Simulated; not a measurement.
Program: an electronic-structure code. Geometries: PBE0-D4/def2-TZVP. ΔE: electronic, gas phase. CCSD(T)/CBS is the MP2 limit (def2-TZVPP, def2-QZVPP) plus CCSD(T) − MP2 in def2-TZVPP, frozen cores. DFT in def2-TZVPP. B3LYP here is the variant with VWN-RPA as its local correlation; programs differ in this. One conformer a species, not always the lowest.

`C/N=C(\C)S` + `[SiH3]CBS` → `CB(S)C[SiH3]` + `CC(=N)S`  (formal exchange of groups at a C–N bond)

(1) Is it downhill or uphill in electronic energy at CCSD(T)/CBS, and by how much? (Best estimate.)

(2) What do these levels give: r2SCAN-D4, PBE0-D4, B3LYP-D4, ωB97X-V, r2SCAN, HF/def2-TZVPP, MP2/def2-TZVPP, CCSD/def2-TZVPP, CCSD(T)/def2-TZVPP, HF/def2-QZVPP, SCS-MP2/def2-QZVPP, HF/CBS(def2)? (Estimate.)

Largest T1 diagnostic among the species: 0.013.

Results:

(1) Computed: Downhill: ΔE = -18.2 kcal/mol.

(2) Computed: r2SCAN-D4 -18.5, PBE0-D4 -18.0, B3LYP-D4 -17.4, ωB97X-V -17.2, r2SCAN -18.4, HF/def2-TZVPP -17.2, MP2/def2-TZVPP -17.9, CCSD/def2-TZVPP -17.8, CCSD(T)/def2-TZVPP -17.8, HF/def2-QZVPP -17.2, SCS-MP2/def2-QZVPP -17.4, HF/CBS(def2) -17.2 kcal/mol.

Wall times of runs on species here (9 to 14 atoms): PBE0-D4/def2-TZVPP single point (4 runs), 1.2 to 5.5 s each; CCSD(T)/def2-TZVPP single point (4 runs), 23 s to 15 min each. They ran on 2 to 4 threads of AMD EPYC 9R45 or Arm Neoverse V1. The hosts were shared, and the program was a development build.
